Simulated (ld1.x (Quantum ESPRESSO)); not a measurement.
Before and after: RRKJ potential for francium

ld1.x (Quantum ESPRESSO) 7.5 input, shortened:

```
&input
   title='Fr', zed=87., rel=1, dft='PBE', iswitch=3,
   config='[Rn] 6d0 7s0 7p0'
 /
 &inputp
   pseudotype=2, tm=.false., rho0=0.01, lloc=-1, rcloc=2.40,
   nlcc=.false.
 /
3
6S  1  0   2.00   0.00  2.90  2.90  0.0
6P  2  1   6.00   0.00  3.60  3.60  0.0
6D  3  2   0.00   0.00  4.20  4.20  0.0
 &test
   configts(1)='6s2 6p6 6d0 7s0 7p0'
 /
```

Change: type TM; local potential all-electron potential smoothed inside 3.40 bohr (lloc = -1); rho0 0.

Cutoffs: the cutoffs (Ry, on a coarse ladder) from which the occupation-weighted sum of valence levels, in a spherical-Bessel basis at the reference potential, stays within 10 and 1 mRy of its value at 400 Ry; they do not see the model core or the augmentation charge, which bear on the density cutoff. Errors are all-electron minus pseudo energies relative to the spin-unpolarised reference configuration.

**Question.** Predict the effect on cutoff, ghosts and configuration errors.

**Answer.** The potential gets neither clearly harder nor softer (15 Ry and 18 Ry → 8 Ry and 21 Ry); a bound ghost appears in s, which as a rule spoils a file; the number of tests that count goes from 7 to 2; the range in which the s phases agree narrows (upper end -0.5 → -2.4). Several settings change at once here, so the effects cannot be laid on one of them.

```csv
quantity,base,changed
"cutoff, loose",15 Ry,8 Ry
"cutoff, tight",18 Ry,21 Ry
loose cutoff by channel (10 mRy a level),"s 15 Ry, p 6 Ry","s 6 Ry, p 6 Ry"
bound ghosts,none,s
"tests counted (converged, no solver errors)",7 of 7,2 of 7
"error for 6s2 6p6 6d0 7s0 7p1, meV [ΔE -2.43 eV]",+17,+85
"error for 6s2 6p6 6d1 7s0 7p0, meV [ΔE -2.11 eV]",-0.9,-0.6
s: phases at 4.55 bohr within 0.05 rad from the reference energy up to (Ry; the scan ends near 5),-0.5,-2.4
p: phases at 4.55 bohr within 0.05 rad from the reference energy up to (Ry; the scan ends near 5),-0.2,-0.5
d: phases at 4.55 bohr within 0.05 rad from the reference energy up to (Ry; the scan ends near 5),0.8,0.8
```

Changed file: Tests not counted: 6s2 6p6 6d0 7s1 7p0 (solver errors, printed error -406 eV); 6s2 6p6 6d0 7s0.5 7p0 (solver errors, printed error -446 eV); 6s2 6p5 6d0 7s1 7p0 (solver errors, printed error -296 eV); 6s2 6p6 6d0.5 7s0.5 7p0 (solver errors, printed error -465 eV); 6s1 6p6 6d0 7s1 7p0 (solver errors, printed error -299 eV). A true bound ghost makes a file unfit for plane-wave use even where its test errors are small: the radial tests pick states by their node count and pass the ghost by. Where a test does run into it, the solver fails or the error is huge.

Timing: of two timed runs behind this, the shorter needed 2.2 s of wall time and the longer 3.1 s, on one thread (processor not recorded).
